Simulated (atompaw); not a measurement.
Building the PAW (atompaw) potential for curium (PBE, scalar-relativistic).

Cm (Z = 96), PAW, made with atompaw 4.2.0.5 (PBE, scalar-relativistic). Core [Rn], reference 5f7 6d1 7s1 7p1. Waves: 7s (bound): rc 3.00 bohr; 7s channel at 3 Ry: rc 3.00 bohr; 7p (bound): rc 3.00 bohr; 7p channel at 1.25 Ry: rc 3.00 bohr; 6d (bound): rc 3.00 bohr; 6d channel at 1 Ry: rc 3.00 bohr; 5f (bound): rc 1.15 bohr; 5f channel at -0.05 Ry: rc 1.15 bohr. Local part: troulliermartins scheme with l = 4 at 0 Ry, radius 2.20 bohr. Core correction: smooth core density matched at 1.90 bohr. Augmentation charge: besselshape compensation charge, radius 2.50 bohr; PAW radius 3.00 bohr; waves and projectors: custom rrkj vanderbiltortho.

All-electron outer shells of the reference configuration (PBE, scalar-relativistic, ld1.x):

```json
{"shell": "6s", "level (eV)": "-57.64", "outermost node (bohr)": "0.72", "outermost maximum (bohr)": "1.23"}
{"shell": "6p", "level (eV)": "-27.53", "outermost node (bohr)": "0.82", "outermost maximum (bohr)": "1.49"}
{"shell": "5f", "level (eV)": "-8.37", "outermost node (bohr)": "0.40", "outermost maximum (bohr)": "0.91"}
{"shell": "7s", "level (eV)": "-5.49", "outermost node (bohr)": "1.60", "outermost maximum (bohr)": "3.19"}
{"shell": "6d", "level (eV)": "-3.20", "outermost node (bohr)": "0.98", "outermost maximum (bohr)": "2.19"}
{"shell": "7p", "level (eV)": "-1.81", "outermost node (bohr)": "2.05", "outermost maximum (bohr)": "4.64"}
```

Q: Does the generator finish with these settings?

A: No. atompaw 4.2.0.5 stopped with "atompaw: The overlap operator has at least one negative eigenvalue!": the overlap operator built from these waves and projectors is not positive definite.

Timing: the atompaw run behind this lasted 26 s of wall time on one thread (processor not recorded).
